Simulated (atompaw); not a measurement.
## Building the PAW (atompaw) potential for hydrogen (H) (LDA (PW92), scalar-relativistic).

atompaw 4.2.0.5 was run on this input:

```
H 1
LDA-PW scalarrelativistic loggrid 1500 logderivrange -2 5 176
1 0 0 0 0 0
1 0 1
0 0 0
v
1
0.85 0.80 0.70 0.65
y
4.6
n
y
0.15
y
0.95
n
bloechl gaussian
2 1 troulliermartins
PWSCFOUT
UPFDX 0.0125d0 UPFXMIN -7.d0 UPFZMESH 1.d0
END
```

Command:

```bash
atompaw < H.input > H.log
```

The program printed (summary file):

```
[... start of the log left out ...]
 ---
 Completed calculations for H (SC)

 Exchange-correlation type: LDA, Perdew-Wang correlation

 Radial integration grid is logarithmic
 r0 =   6.3033849E-03 h =   6.3033849E-03   n =      1500 rmax =   8.0000000E+01

 Scalar relativistic calculation

 SCatom converged in   1 iterations
   nz     =   1.00
   delta  =       7.479048142894E-19

 Valence Electron Orbital energies:
  n  l      occupancy      energy
   1  0      1.0000000E+00 -4.6691737E-01

 Total energy
   Total                    :       -0.89134401747793
   Valence                  :       -0.89134401747793

 PAW parameters:
       lmax =            1
         rc =   0.84897207381629547
        irc =          780
   rc_shape =   0.79672474328991139
    rc_vloc =   0.69716199195530770
    rc_core =   0.64591407988113669

iter nodes cp cpmin cpmax 999 1 9.5860854E+00 9.2152768E+00 1.0000000E+02
iter nodes del 999 1 -0.76711492761994493
bsolv iter cp 1000 9.4146475496455366
iter nodes cp cpmin cpmax 1000 1 9.4146475E+00 9.2152768E+00 1.0000000E+02
iter nodes del 1000 1 -0.90092065912030839
terminating projector 1000
```

The run stopped because the iteration for the Blöchl projector did not settle.

The run took about 0.08 s on one core of a shared server CPU.
